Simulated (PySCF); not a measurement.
**Ionisation energy of Pa(60+) by level of theory**

Pa(60+) [Ar] 3d10 4s2 4p1 [4p1/2^1, M_J = 1/2] → Pa(61+) [Ar] 3d10 4s2, as a difference of total energies. All numbers are calculated (PySCF 2.14, the two-component X2C-1e Hamiltonian, in an even-tempered Gaussian basis (16 s from 11 bohr⁻², ratio 2.8; 13 p from 14 bohr⁻², ratio 2.8; 8 d from 24 bohr⁻², ratio 2.8; 4 f from 56 bohr⁻², ratio 3)). Correlated levels: [Ne] frozen; the 72 highest virtual spinors dropped. "Screened" scales the spin-orbit matrix elements by Boettger's factors to mimic the two-electron term; Breit and QED terms are absent.

```csv
method,ionisation energy (eV)
GHF (spin-free),3936.4
GMP2 (spin-free),3937.3
GHF (screened spin-orbit),4151.3
GMP2 (screened spin-orbit),4151.9
```

Breit and QED terms and the two-electron picture change are absent.

The spin-free rows lack the spin-orbit shift.

For comparison: 4161 ± 10 eV (theoretical estimate listed by NIST; NIST Atomic Spectra Database, ionization energies).
